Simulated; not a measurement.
## (NH2SiO1.5)8 cube (charge 0, multiplicity 1)

Computed with PBE0-D3(BJ)/def2-SVP // PBE-D3(BJ)/def2-SVP.

The HOMO is -7.17 eV, the dipole moment is 3.09 D and the LUMO is 0.78 eV. The HOMO–LUMO gap is 7.95 eV, the vertical ionisation energy (Delta-SCF) is 8.34 eV and the total energy is -3663.7095 Ha.

```xyz
44

Si     2.1754     0.0190     1.6461
Si    -0.0410     2.2652     1.5945
Si    -2.2312    -0.0319     1.5571
Si    -0.0046    -2.2700     1.5570
Si     2.2859     0.0044    -1.5344
Si     0.1236     2.2813    -1.5497
Si    -2.1391     0.0590    -1.5985
Si     0.0719    -2.2278    -1.5916
O      1.4014     1.4747     1.8131
O      1.1430    -1.2085     2.1035
O      2.6064    -0.2745     0.0735
O     -1.2517     1.2127     2.0434
O     -0.2337     2.7177     0.0112
O     -1.4864    -1.5092     1.6599
O     -2.6531     0.2450    -0.0337
O      0.2494    -2.7249    -0.0184
O      1.5810     1.5017    -1.6617
O      1.2855    -1.2039    -2.0719
O     -1.0690     1.2371    -2.0623
O     -1.3784    -1.4200    -1.7258
N      3.5937     0.1122     2.6073
H      4.1618    -0.7307     2.7156
H      3.5125     0.6099     3.4963
N     -0.0497     3.7102     2.5172
H     -0.2135     3.6605     3.5243
H     -0.5284     4.5129     2.1051
N     -3.5800    -0.0820     2.6218
H     -4.1560    -0.9263     2.5907
H     -4.1730     0.7498     2.6703
N      0.0973    -3.7030     2.4978
H     -0.3900    -4.5281     2.1419
H     -0.0323    -3.6187     3.5085
N      3.6698     0.0013    -2.5498
H      4.1444    -0.8957    -2.6777
H      4.3555     0.7462    -2.4038
N      0.2492     3.7141    -2.4846
H     -0.5540     4.3461    -2.5046
H      0.6589     3.6242    -3.4169
N     -3.5238     0.2121    -2.6068
H     -4.3151    -0.4056    -2.4113
H     -3.3584     0.2654    -3.6147
N      0.1848    -3.6294    -2.5781
H      0.2555    -3.4846    -3.5878
H     -0.4446    -4.4081    -2.3722
```
